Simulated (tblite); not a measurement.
C3H9O4Si, charge -1, singlet, at a GFN2-xTB geometry (a state made from the parent by changing its charge); GFN1-xTB run with tblite 0.6.0.

Here is a job for tblite.
```
$ tblite run mol.xyz --method gfn1 --charge -1 --spin 0 --grad --json tblite.json --no-restart

# file mol.xyz
17

C     -0.28071699     2.27170060     0.27449872
O     -0.09760462     1.29720754    -0.68989778
Si     0.05791588    -0.33604541    -0.25867133
O      0.25046970    -1.21306027    -1.50309401
O     -1.24524834    -0.63426799     0.75526877
C     -2.44777024    -0.79704826     0.10866932
O      1.23254140    -0.35197576     0.93919993
C      2.52287744    -0.23933130     0.47770883
H     -0.36587870     3.24610308    -0.22545273
H     -1.19256683     2.09516575     0.86064947
H      0.56230897     2.30876910     0.97763746
H     -2.76528905     0.13096642    -0.38754502
H     -2.37671790    -1.56670478    -0.66713248
H     -3.21346606    -1.08705624     0.83898582
H      3.21836406    -0.36828278     1.31641569
H      2.70036910     0.74363719     0.01873827
H      2.73444798    -0.99311638    -0.28797457
```

Predict the main parts of the log of this tblite run.


```
xTB calculator
 | screened Coulomb repulsion
 | Coulomb electrostatics
 |  * isotropic Klopman-Ohno-Mataga-Nishimoto electrostatics
 |  * onsite third-order electrostatics
 | DFT-D3(BJ) dispersion correction

halogen bonding energy    0.0000000000000E+00 Eh
repulsion energy          2.3861283837008E-01 Eh
dispersion energy        -6.5867319762704E-03 Eh
number of electrons       5.0000000000000E+01 e
integral cutoff           2.8146159136829E+01 bohr

------------------------------------------------------------
  cycle        total energy    energy error   density error
------------------------------------------------------------
      1     -31.68664684026  -3.1918673E+01   6.7000786E-01
      2     -32.26531601415  -5.7866917E-01   3.5604685E-01
      3     -32.25854880575   6.7672084E-03   1.7648513E-01
      4     -32.28725708215  -2.8708276E-02   6.4688279E-02
      5     -32.30747557976  -2.0218498E-02   1.5818768E-02
      6     -32.30901702924  -1.5414495E-03   4.7825067E-03
      7     -32.30915187648  -1.3484724E-04   8.3943540E-04
      8     -32.30915495959  -3.0831107E-06   5.3467215E-04
      9     -32.30915667171  -1.7121236E-06   8.4772549E-05
     10     -32.30915670700  -3.5287023E-08   1.0032953E-05
------------------------------------------------------------

electronic energy        -3.2541182813396E+01 Eh
total energy             -3.2309156707002E+01 Eh

Post processing:
 | Mayer-Wiberg bond orders

[Info] Tight-binding results written to 'tblite.txt'
[Info] JSON dump of results written to 'tblite.json'
```
